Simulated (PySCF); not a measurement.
Lowest empty level (eV) of eight silicon and germanium compounds: PBE beside r2SCAN, computed with PySCF for isolated molecules in the bases named; differences from unrounded values. The eight are the first of their class met in an unordered collection, after screening for sound electronic states; none was chosen by its value. Each molecule has one DFT geometry for both levels.

```csv
molecule,basis,r2SCAN,PBE,difference
"C₃H₁₀O₂Si, SMILES CCO[Si@@H](C)O",def2-TZVP,0.66,0.04,-0.62
"C3H7NOSi, SMILES [SiH3]C1=NCCO1",def2-TZVP,-1.12,-1.30,-0.18
"C2H9NOSi2, SMILES C(=C)O[SiH2]N[SiH3]",def2-TZVP,-0.56,-0.95,-0.39
"GeH₇NSi, SMILES N[SiH2][GeH3]",def2-TZVPD,-0.63,-1.08,-0.45
"GeH4O4, SMILES [OH][Ge]([OH])([OH])[OH]",def2-TZVP,-0.75,-1.26,-0.51
"C₂H₈Ge, SMILES C[CH2][GeH3]",def2-TZVPD,0.22,-0.43,-0.65
"C2H7FSi2, SMILES C(=C/[SiH2][SiH3])/F",def2-TZVP,-1.40,-1.59,-0.19
"siletan-1-amine (C3H9NSi), SMILES N[SiH]1CCC1",def2-TZVP,0.61,0.00,-0.61
```

PBE lies below r2SCAN in 8 and above it in 0 of the eight; the mean signed difference is -0.45 and the largest -0.65 eV.
